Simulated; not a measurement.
`C=C[SiH](O)O` + `O[SiH2][SiH2][GeH3]` → `C=C[SiH](O)[SiH2]O` + `O[SiH2][GeH3]`  (redistribution)

Gas-phase electronic energies from the program, PBE0-D4/def2-TZVP geometries. CBS: MP2 limit from def2 TZ/QZ plus the TZ coupled-cluster correction, frozen cores. Functionals use def2-TZVPP. For Ge outer-core shells are correlated without core-valence functions, which leaves a few kJ/mol of doubt a bond. Scalar relativity is left out up to krypton. Each species was taken in one conformer, which may not be the lowest.

(1) Is it downhill or uphill in electronic energy at CCSD(T)/CBS, and by how much? (Best estimate.)

(2) What do these levels give: PBE-D4, r2SCAN-D4, HF/def2-TZVPP, HF/def2-QZVPP, MP2/def2-QZVPP, SCS-MP2/def2-QZVPP? (Estimate.)

Largest T1 diagnostic among the species: 0.012.

Answers

(1) The calculation gave: Uphill: ΔE = +57.0 kJ/mol.

(2) The program gave: PBE-D4 54.7, r2SCAN-D4 59.1, HF/def2-TZVPP 55.8, HF/def2-QZVPP 55.1, MP2/def2-QZVPP 57.6, SCS-MP2/def2-QZVPP 55.0 kJ/mol.

Wall-clock times of runs on species here: PBE0-D4/def2-TZVP vibrational analysis (2 runs), 2.1 to 3.3 min each. They ran on 2 to 4 threads of Arm Neoverse V2 (where recorded). Some shared hosts; development build.
